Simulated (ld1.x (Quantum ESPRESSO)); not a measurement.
**lanthanum: RRKJ pseudisation with PBEsol, scalar-relativistic reference atom.**

| Item | Value |
| --- | --- |
| Element | lanthanum |
| Generator | ld1.x (Quantum ESPRESSO) 7.5 |
| Type | norm-conserving RRKJ (Kleinman–Bylander form) |
| Functional | PBEsol |
| Relativity | scalar-relativistic |
| Frozen core | [Kr] 4d10 |
| Valence charge | 11 |
| Reference configuration | 4f0 5s2 5p6 5d1 6s1 6p0 (charge +1) |
| Partial waves | 5p (bound): rc 2.75 bohr; 5d (bound): rc 2.15 bohr; 4f (bound, empty): rc 1.35 bohr; 5s (bound): rc 2.20 bohr |
| Local potential | the s channel |
| Core correction | none |
| rho0 | 0.001 |

Occupied shells without a wave of their own: 6s. They enter only through the test configuration that unscreens the potential.

All-electron outer shells of the reference configuration (PBEsol, scalar-relativistic, ld1.x):

```
shell  level (eV)  outermost node (bohr)  outermost maximum (bohr)
   4p     -205.64                   0.34                      0.63
   4d     -109.64                   0.32                      0.68
   5s      -44.79                   0.77                      1.41
   5p      -28.22                   0.83                      1.58
   4f      -10.23                      –                      0.75
   5d       -8.53                   0.95                      2.19
   6s       -8.37                   1.85                      3.60
   6p       -5.38                   2.17                      4.46
```

Results:

| Property | Result |
| --- | --- |
| Cutoffs needed | 30 Ry and 40 Ry (the cutoffs (Ry, on a coarse ladder) from which the occupation-weighted sum of valence levels, in a spherical-Bessel basis at the reference potential, stays within 10 and 1 mRy of its value at 400 Ry) The cutoffs count occupied waves only; the empty 4f level needs 110 Ry at the loose tolerance. |
| Ghost test | no extra level below or beside the all-electron valence levels (p, d, f, s tested) (spherical-Bessel basis up to 400 Ry, 20 bohr box) |
| Largest excitation error | -1051 meV (all-electron minus pseudo) for 4f0 5s2 5p6 5d0 6s0 6p0, out of 7 test configurations |

The potential misses its own reference levels by up to 0.6 eV.

Generation and tests took about 4.9 s on one core of a shared server CPU.
